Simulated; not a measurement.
Reaction (ligand exchange at the Al–O bond): `C[Si](F)(Cl)[O][AlH2]` + HCl → `[AlH2][Cl]` + `C[Si](O)(F)Cl`

Gas-phase electronic energies from the program, PBE0-D4/def2-TZVP geometries. CCSD(T)/CBS is the MP2 limit (def2-TZVPP, def2-QZVPP) plus CCSD(T) − MP2 in def2-TZVPP, frozen cores. This one scheme is used for every species. DFT in def2-TZVPP. B3LYP here is the variant with VWN-RPA as its local correlation; programs differ in this. Each species was taken in one conformer, which may not be the lowest.

Q: Is it downhill or uphill in electronic energy at CCSD(T)/CBS, and by how much? (Best estimate.)

A: the program gave: Nearly level: ΔE = -1.9 kJ/mol.

Q: What do these levels give: B3LYP-D4, ωB97X-V, ωB97M-V, HF/def2-QZVPP, HF/CBS(def2), CCSD/CBS(def2)? (Best estimate.)

A: The calculation gave: B3LYP-D4 0.6, ωB97X-V -4.6, ωB97M-V -5.0, HF/def2-QZVPP -1.2, HF/CBS(def2) -0.9, CCSD/CBS(def2) -1.6 kJ/mol.

Largest T1 diagnostic among the species: 0.011.

The D4 term adds +5.1 kJ/mol with B3LYP and +3.2 kJ/mol with PBE0; it sums over pairs of atoms, weighted by their polarisabilities, and B3LYP, whose exchange is more repulsive, gets the larger term.

Wall-clock times of runs on species here (2 to 11 atoms): B97M-V/def2-TZVPP single point (3 runs), 0.7 to 8.5 s each; CCSD(T)/def2-TZVPP single point (4 runs), 0.25 s to 7 min each. They ran on 2 to 4 threads of Arm Neoverse V1 (where recorded). Some hosts were shared with other jobs. The program was a development build.
